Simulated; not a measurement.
The numbers below are computed, except where a source is named.
All-electron atom: Fr XLIX in [Kr] 4d3.

Level of theory: scalar-relativistic Kohn-Sham, LDA (Slater exchange, VWN5 correlation), spin-polarised, spherical densities, finite nucleus; open shells are filled with parallel spins first (spin-orbit coupling, left out, can overturn this in heavy ions); Fermi nuclear charge, rms radius 5.6951 fm (a radial shooting solver on a logarithmic mesh with Libxc functionals).

Energy parts (eV):
part                       energy
total                  -615444.46
kinetic                 714193.55
electron-nucleus      -1446369.34
Hartree                 125353.16
exchange-correlation     -8621.83

Orbitals (lengths in bohr, moments of r in powers of bohr; <r^-3> diverges for s and p1/2; r(90%) holds 90 % of the orbital's charge):
| orbital | occ. | eigenvalue (eV) | r(90%) | <r^-3> | <r^2> | <r^4> |
|---|---|---|---|---|---|---|
| 1s up | 1 | -103647.3 | 0.0273 | - | 0.0003060 | 2.630e-07 |
| 1s down | 1 | -103647.1 | 0.0273 | - | 0.0003060 | 2.630e-07 |
| 2s up | 1 | -20937.97 | 0.0970 | - | 0.004600 | 0.00003686 |
| 2s down | 1 | -20933.78 | 0.0969 | - | 0.004599 | 0.00003685 |
| 2p up | 3 | -18088.33 | 0.0934 | 37590 | 0.004001 | 0.00003182 |
| 2p down | 3 | -18084.70 | 0.0934 | 37600 | 0.004000 | 0.00003182 |
| 3s up | 1 | -6906.688 | 0.233 | - | 0.02889 | 0.001247 |
| 3s down | 1 | -6903.765 | 0.233 | - | 0.02887 | 0.001245 |
| 3p up | 3 | -6098.593 | 0.241 | 9181 | 0.03013 | 0.001405 |
| 3p down | 3 | -6095.456 | 0.240 | 9186 | 0.03010 | 0.001402 |
| 3d up | 5 | -5355.073 | 0.225 | 1073 | 0.02475 | 0.001049 |
| 3d down | 5 | -5351.162 | 0.225 | 1073 | 0.02473 | 0.001047 |
| 4s up | 1 | -3174.063 | 0.454 | - | 0.1157 | 0.01860 |
| 4s down | 1 | -3163.938 | 0.454 | - | 0.1158 | 0.01863 |
| 4p up | 3 | -2877.234 | 0.476 | 3028 | 0.1262 | 0.02239 |
| 4p down | 3 | -2867.278 | 0.477 | 3024 | 0.1263 | 0.02244 |
| 4d up | 3 | -2583.268 | 0.482 | 347.1 | 0.1257 | 0.02298 |
| 4d down | 0 | -2573.271 | 0.482 | 346.9 | 0.1258 | 0.02305 |

The highest occupied level is 4d up at -2583.3 eV. For comparison, the ionisation energy in NIST's Atomic Spectra Database is 2631 eV (theoretical). In exact Kohn-Sham theory the highest level is minus the ionisation energy, but local and semilocal functionals leave it too shallow, through self-interaction and a potential that decays too fast; potentials with the right tail come closer. The electron density at the nucleus is 4.442e+06 e/bohr^3 (large components only). Summed over all electrons, <r^2> = 1.886 bohr^2, which gives a Langevin (diamagnetic) susceptibility term of -1.49 x 10^-6 cm^3/mol. The density falls to 0.001 e/bohr^3 at r = 0.90 bohr.

The calculation behind this took 0.19 s on one thread (processor not recorded).
